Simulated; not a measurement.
Task: Species: Bh. Configuration: [Rn] 5f14 6d5.5 7s1.5 (fractional occupations, a model configuration). All-electron calculation, scalar-relativistic Kohn-Sham, SCAN, spin-polarised, spherical densities, finite nucleus; open shells are filled with parallel spins first (spin-orbit coupling, left out, can overturn this in heavy ions); meta-GGA in the generalised Kohn-Sham scheme; Fermi nuclear charge, rms radius 5.97 fm (estimated from 0.836 A^(1/3) + 0.57 fm). Program: a radial shooting solver on a logarithmic mesh with Libxc functionals. Some entries of the table are withheld. Estimate them.

orbital  occ.  eigenvalue (hartree)  <r> (bohr)  <1/r> (bohr^-1)
1s up       1             -6248.452     0.01069            166.9
1s down     1             -6248.452     0.01069            166.9
2s up       1             -1245.538     0.04481            39.45
2s down     1             -1245.535     0.04481            39.45
2p up       3             -965.1040     0.04411            29.47
2p down     3             -965.1011     0.04411            29.47
3s up       1             -329.9320      0.1164            14.22
3s down     1             -329.9310      0.1164            14.22
3p up       3             -254.3652      0.1246            11.51
3p down     3             -254.3640      0.1246            11.51
3d up       5             -203.7419      0.1146            10.43
3d down     5             -203.7396      0.1146            10.43
4s up       1             -91.88274      0.2489            6.223
4s down     1             -91.87879      0.2489            6.223
4p up       3             -67.33335      0.2754            5.198
4p down     3             -67.33046      0.2754            5.198
4d up       5             -47.95658      0.2846            4.664
4d down     5             -47.95292      0.2846            4.664
4f up       7             -29.32746      0.2721            4.311
4f down     7             -29.32364      0.2721            4.312
5s up       1             -22.52939      0.4975            2.912
5s down     1             -22.51845      0.4976            2.912
5p up       3             -14.52076      0.5691            2.431
5p down     3             -14.51343      0.5692            2.430
5d up       5              -7.62170      0.6476            2.067
5d down     5              -7.61505      0.6473            2.067
6s up       1              -3.53831       1.060            1.269
6s down     1              -3.49758       1.057            1.275
6p up       3              -1.60574       1.343           0.9651
6p down     3              -1.54489       1.336           0.9711
5f up       7                   (1)      0.8329            1.573
5f down     7                   (2)      0.8268            1.581
7s up       1                   (3)       2.877           0.4372
7s down   0.5                   (4)       3.043           0.4192
6d up       5              -0.18632       2.204           0.5868
6d down   0.5              -0.09269       2.279           0.5827

Result: 
(1) 5f up eigenvalue (hartree): -1.31276
(2) 5f down eigenvalue (hartree): -1.29284
(3) 7s up eigenvalue (hartree): -0.29291
(4) 7s down eigenvalue (hartree): -0.20300

The run behind this took 0.33 s of wall time on one thread (processor not recorded).
